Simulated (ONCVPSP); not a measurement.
## What one change does to a pseudopotential (Fr, ONCV)

```json
{
 "Element": "francium (Fr)",
 "Generator": "ONCVPSP 4.0.1",
 "Type": "optimised norm-conserving Vanderbilt (ONCV)",
 "Functional": "LDA (Perdew-Wang 92)",
 "Relativity": "scalar-relativistic",
 "Frozen core": "[Xe] 4f14 5d10",
 "Valence charge": "9",
 "Reference configuration": "6s2 6p6 6d0.5 7s0.5",
 "Partial waves": "6s+7s: rc 2.30 bohr, ncon 4, nbas 8, qcut 4.1 1/bohr, 2 projectors; 6p: rc 2.35 bohr, ncon 5, nbas 9, qcut 3.9 1/bohr, 1 projector; 6d: rc 4.00 bohr, ncon 4, nbas 9, qcut 2 1/bohr, 2 projectors, debl 3.6 Ha",
 "Local potential": "polynomial inside 2.10 bohr (lpopt 1, dvloc0 0 Ha)",
 "Core correction": "none"
}
```

Change: d: rc 4.66.

Cutoffs: the cutoffs (Ha) at which the residual kinetic energy of the hardest occupied pseudo-wave falls to 1 and 0.1 mHa per electron; they do not see the model core or the augmentation charge, which bear on the density cutoff. Errors are all-electron minus pseudo energies relative to the spin-unpolarised reference configuration.

Task: What does the change do?

Result: The potential gets neither clearly harder nor softer (9.9 Ha and 41 Ha → 9.9 Ha and 41 Ha); the p channel sets the loose cutoff, while the largest relative change is in d, which becomes softer; of the 3 tests that both files solve, the error grows in 2 and shrinks in 0 by more than 15 % and 0.3 meV (median size 1.0 → 1.5 meV); neither file shows a bound ghost.

| quantity | base | changed |
| --- | --- | --- |
| cutoff, loose | 9.9 Ha | 9.9 Ha |
| cutoff, tight | 41 Ha | 41 Ha |
| loose cutoff by channel | s 7.4 Ha, p 9.9 Ha, d 2.0 Ha | s 7.4 Ha, p 9.9 Ha, d 1.7 Ha |
| bound ghosts | none | none |
| GHOST(+) flags under 300 eV | d at 77.7 eV, s at 116.2 eV | s at 116.2 eV, d at 129.3 eV, d at 211.9 eV |
| tests with a reliable result | 3 of 4 | 3 of 4 |
| error for 6s2 6p6 6d0 7s1, meV [ΔE -1.00 eV] | +0.8 | +0.7 |
| error for 6s2 6p6 6d0 7s0, meV [ΔE 3.19 eV] | +1.3 | +3.0 |
| error for 6s2 6p6 6d0 7s0.5, meV [ΔE 0.63 eV] | +1.0 | +1.5 |
| s: phases at 2.34 bohr within 0.05 rad from the reference energy up to (Ha; the scan ends near 5) | 3.7 | 3.7 |
| p: phases at 2.38 bohr within 0.05 rad from the reference energy up to (Ha; the scan ends near 5) | 1.0 | 1.0 |

Timing: of two timed runs behind this, the shorter took 7.7 s of wall time and the longer 8.2 s, on one thread (processor not recorded).
